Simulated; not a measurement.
Born–Oppenheimer molecular dynamics of BH9N3P (14 atoms, charge 0, multiplicity 1). It starts at the highest image of a converged band. Of that band: The profile has 3 maxima (images 1, 4, 6) with wells between them (images 3, 5): this band takes more than one step, which may be the mechanism or a detour left from its start path. Neighbouring images differ by up to 1.7 eV, so the band resolves the path poorly. A vibrational analysis at the climbing image gives one clearly imaginary mode, 521i cm⁻¹: a first-order saddle point.

Level of theory: RKS PBE0-D4/def2-SVP.

| Quantity | Value |
| --- | --- |
| ensemble | NVE (velocity Verlet) |
| time step | 0.5 fs |
| steps asked | 200 |
| starting velocities drawn for | 300 K |
| seed | 8970 |

First frame:

```xyz
14
Properties=species:S:1:pos:R:3
B -0.045 0.007 0.037
N -0.101 -0.140 1.602
H -0.785 -0.832 1.919
H 0.808 -0.334 2.027
N 1.268 0.020 -0.519
H 1.339 0.156 -1.521
H 1.973 0.578 -0.055
N -1.184 -0.519 -0.641
H -2.100 -0.317 -0.259
H -1.208 -0.421 -1.649
P -0.780 2.598 0.472
H -2.094 2.454 1.037
H -0.264 3.229 1.656
H -0.416 0.895 1.736
```

(1) How far do the bonds stretch over the last three quarters of this one trajectory? (Pairs bonded in most of those frames.)

Results:

(1) 
```json
{"bond": "B1–N2", "mean (Å)": "1.721", "spread (Å)": "0.050", "shortest": "1.62", "longest": "1.83"}
{"bond": "B1–N5", "mean (Å)": "1.502", "spread (Å)": "0.023", "shortest": "1.47", "longest": "1.55"}
{"bond": "B1–N8", "mean (Å)": "1.503", "spread (Å)": "0.024", "shortest": "1.46", "longest": "1.55"}
{"bond": "B1–P11", "mean (Å)": "2.112", "spread (Å)": "0.231", "shortest": "1.84", "longest": "2.61"}
{"bond": "N2–H3", "mean (Å)": "1.024", "spread (Å)": "0.014", "shortest": "1.00", "longest": "1.05"}
{"bond": "N2–H4", "mean (Å)": "1.024", "spread (Å)": "0.006", "shortest": "1.01", "longest": "1.04"}
{"bond": "N2–H14", "mean (Å)": "1.023", "spread (Å)": "0.012", "shortest": "1.00", "longest": "1.05"}
{"bond": "N5–H6", "mean (Å)": "1.019", "spread (Å)": "0.010", "shortest": "1.00", "longest": "1.04"}
{"bond": "N5–H7", "mean (Å)": "1.016", "spread (Å)": "0.014", "shortest": "0.99", "longest": "1.04"}
{"bond": "N8–H9", "mean (Å)": "1.018", "spread (Å)": "0.011", "shortest": "1.00", "longest": "1.04"}
{"bond": "N8–H10", "mean (Å)": "1.017", "spread (Å)": "0.006", "shortest": "1.00", "longest": "1.03"}
{"bond": "P11–H12", "mean (Å)": "1.439", "spread (Å)": "0.030", "shortest": "1.39", "longest": "1.49"}
{"bond": "P11–H13", "mean (Å)": "1.439", "spread (Å)": "0.014", "shortest": "1.41", "longest": "1.46"}
```

Pairs bonded in part of these frames only: B1–P11 81 %.

Mean temperature of the second half: 475 K. The conserved energy stayed within 0.13 meV per atom of its start (net change 0.082 meV per atom), so the integration is sound. The kinetic energy rose, since the run started high on the potential surface and went downhill. A run of 0.1 ps of so small a system gives no equilibrium averages. The orbitals stay closed-shell, which can raise the energy where a bond breaks towards radicals; this wasn't checked here.

The run took 5.5 min on 4 threads of Arm Neoverse V2, with other jobs on the host, peak memory 0.28 GiB.
